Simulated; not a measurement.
Rf3+, configuration [Rn] 5f14 6f1 (not the ground configuration).

All-electron calculation, non-relativistic Kohn-Sham, exchange-only PBE, spin-polarised, spherical densities, point nucleus; open shells are filled with parallel spins first (spin-orbit coupling, left out, can overturn this in heavy ions); relativity is left out, which matters for an element this heavy. Program: a radial shooting solver on a logarithmic mesh with Libxc functionals.

Energy parts (hartree):
total: -34332.8779
kinetic: 34332.8779
electron-nucleus: -81374.9569
Hartree: 13234.7450
exchange: -525.5439

Orbitals (lengths in bohr, moments of r in powers of bohr; r(max) is where P^2 peaks; r(90%) holds 90 % of the orbital's charge):
orbital,occ.,eigenvalue (hartree),r(90%),r(max)
1s down,1,-4763.289,0.0258,0.009651
1s up,1,-4763.289,0.0258,0.009651
2s down,1,-847.6602,0.0926,0.05204
2s up,1,-847.6602,0.0926,0.05204
2p down,3,-823.5625,0.0821,0.04021
2p up,3,-823.5625,0.0821,0.04021
3s up,1,-222.9667,0.217,0.1396
3s down,1,-222.9666,0.217,0.1396
3p up,3,-210.8463,0.209,0.1304
3p down,3,-210.8462,0.209,0.1304
3d up,5,-188.1929,0.187,0.1011
3d down,5,-188.1928,0.187,0.1011
4s up,1,-60.54800,0.442,0.2996
4s down,1,-60.54797,0.442,0.2996
4p up,3,-54.70532,0.443,0.2953
4p down,3,-54.70529,0.443,0.2953
4d up,5,-43.74467,0.442,0.2813
4d down,5,-43.74463,0.442,0.2813
4f up,7,-28.36035,0.428,0.2331
4f down,7,-28.36026,0.428,0.2331
5s up,1,-14.28162,0.876,0.5966
5s down,1,-14.28132,0.876,0.5966
5p up,3,-11.84007,0.910,0.6089
5p down,3,-11.83978,0.910,0.6089
5d up,5,-7.46688,1.00,0.6374
5d down,5,-7.46664,1.00,0.6374
6s up,1,-2.83207,1.97,1.266
6s down,1,-2.82967,1.96,1.266
5f up,7,-2.15162,1.36,0.7158
5f down,7,-2.15121,1.36,0.7157
6p up,3,-2.12793,2.20,1.372
6p down,3,-2.12355,2.19,1.370
6f up,1,-0.43559,6.18,3.719

The highest occupied level is 6f up at -11.853 eV. The spin density at the nucleus is -0.4433 e/bohr^3 (1s 0.0021, 2s -0.0029, 3s -0.0045, 4s -0.0027, 5s 0.0030, 6s -0.4383). Summed over all electrons, <r^2> = 65.42 bohr^2, which gives a Langevin (diamagnetic) susceptibility term of -51.8 x 10^-6 cm^3/mol.

Timing: the calculation behind this needed 0.33 s of wall time on one thread (processor not recorded).
